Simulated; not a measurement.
The gradient vanishes at this geometry of PH4 (point group C4v).

```xyz
5

P      0.0000     0.0000     0.5449
H      1.3735     0.0000    -0.1362
H      0.0000     1.3735    -0.1362
H     -1.3735     0.0000    -0.1362
H      0.0000    -1.3735    -0.1362
```
Charge 0, spin multiplicity 2.

Task: Is this stationary point a minimum or a saddle point for Hartree-Fock/6-31G, unrestricted as run? Give the evidence from the Hessian.

Result: Saddle of order 3, 1411i, 569i, 569i cm⁻¹. Modes (cm⁻¹): 1411i, 569i, 569i, 936, 1306, 1339 (the lowest ones). The lowest imaginary mode moves mainly H2, H3, H4, H5. Stepping along it and relaxing lowers the energy by 32.0 kcal/mol: the bonds are kept, in a shape that is four-coordinate with largest angles of 171° and 99° (that point against this one: H–P 1.42/1.61 against 1.53 Å; sorted bond angles differing by up to 44°), and the point group is then C2v (first-order saddle, 930i cm⁻¹). A further push, along the 930i mode, leads 14.4 kcal/mol lower still, to a shallow minimum of a very loose contact (lowest mode 23 cm⁻¹) (separated H3P + H (closest contact H···H 3.9 Å), P.[H]; Cs). At the final point <S²> = 0.75. At the first point: <S²> is 0.86 against 0.75 for a pure state. At the end point: Which piece holds the spin is not read from the run. At the end point: Distances between the pieces and their soft modes are only loosely converged.
